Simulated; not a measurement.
A set of 12 reactions (isomerisation), with CCSD(T)/CBS values in kJ/mol:

```tsv
reaction	ΔE
`F/C=C/[SiH3]` → `F[SiH]1CC1`	-154.5
`C#CC(C)F` → `C#CCCF`	2.6
`[SiH3][NH][GeH3]` → `N[SiH2][GeH3]`	-4.5
`N[Si]1(F)C=CO1` → `OC(F)=C=N[SiH3]`	488.8
`O=CC1CO1` → `O=C/C=C\O`	-114.9
`[CH3][GaH][SiH2]S` → `C[SiH2][S][GaH2]`	-106.8
`C=C=C(O)CO` → `O=C1CCCO1`	-221.5
`CO[SiH](N)Br` → `OCN[SiH2]Br`	157.5
`FB(CCl)[SiH2]S` → `BCS[SiH](F)Cl`	-154.7
`C=C(F)[SiH2][SeH]` → `F[SiH]1CC[Se]1`	-249.1
`C[SiH2]BCCl` → `BCC[SiH2]Cl`	-121.9
`NC1=C(O)C1` → `COC=C=N`	-39.0
```

Gas-phase electronic energies from the program, PBE0-D4/def2-TZVP geometries. CBS: MP2 limit from def2 TZ/QZ plus the TZ coupled-cluster correction, frozen cores. Double bonds are as drawn, so ΔE can hold a change between cis and trans. Functionals use def2-TZVPP. B3LYP here is the variant with VWN-RPA as its local correlation; programs differ in this. For Br, Ga, Ge, Se outer-core shells are correlated without core-valence functions, which leaves a few kJ/mol of doubt a bond. Scalar relativity is left out up to krypton. Each species was taken in one conformer, which may not be the lowest. Close contacts that the SMILES don't draw, and that count in the energies: S···Ga 2.84 Å in `[CH3][GaH][SiH2]S`; S···B 2.11 Å in `BCS[SiH](F)Cl`; Cl···B 2.17 Å in `C[SiH2]BCCl`.

**Question.** Give the mean, mean absolute and largest difference (level minus CCSD(T)/CBS, kJ/mol) for: PBE-D4, r2SCAN-D4, PBE0-D4, B3LYP-D4, ωB97M-V, B2PLYP, PBE, r2SCAN, PBE0, B3LYP, CCSD(T)/def2-TZVPP, HF/def2-QZVPP, MP2/def2-QZVPP, SCS-MP2/def2-QZVPP. (Best estimate.)

**Answer.** The program gave:
```csv
level,mean,mean absolute,largest
PBE-D4,-1.5,15.3,-55.2
r2SCAN-D4,-2.8,6.5,-22.6
PBE0-D4,-2.2,9.3,-26.6
B3LYP-D4,-1.6,12.0,-44.8
ωB97M-V,-1.7,3.2,-12.6
B2PLYP,-2.0,6.7,-26.0
PBE,-1.3,15.7,-58.1
r2SCAN,-2.8,6.5,-23.0
PBE0,-2.1,9.6,-28.9
B3LYP,-1.3,13.6,-49.7
CCSD(T)/def2-TZVPP,0.2,5.2,-14.0
HF/def2-QZVPP,-1.7,19.8,-35.5
MP2/def2-QZVPP,-2.7,10.5,-20.6
SCS-MP2/def2-QZVPP,-1.5,5.9,10.8
```

The largest T1 diagnostic in the set is 0.018, for `O=C/C=C\O` (customary mark 0.02).

CCSD(T)/CBS is a level of theory with its own doubt, and the functionals carry their triple-zeta basis error, so these figures describe this set and don't rank the functionals.

Wall times of runs on species here (9 to 13 atoms): PBE-D4/def2-TZVPP single point (24 runs), 1.2 to 5.5 s each on 2 to 4 threads; B3LYP-D4/def2-TZVPP single point (24 runs), 1.9 to 11 s each on 2 to 4 threads; MP2/def2-QZVPP single point (24 runs), 4.8 to 52 s each on 2 to 4 threads, plus one NVIDIA H100 GPU for 3 of the runs; CCSD(T)/def2-TZVPP single point (24 runs), 5.5 s to 7.4 min each on 2 to 4 threads, plus one NVIDIA H100 GPU for 3 of the runs. They ran on various AMD EPYC, Arm Neoverse and Intel Xeon processors (where recorded). Some hosts and some GPUs were shared, and the program was a development build.
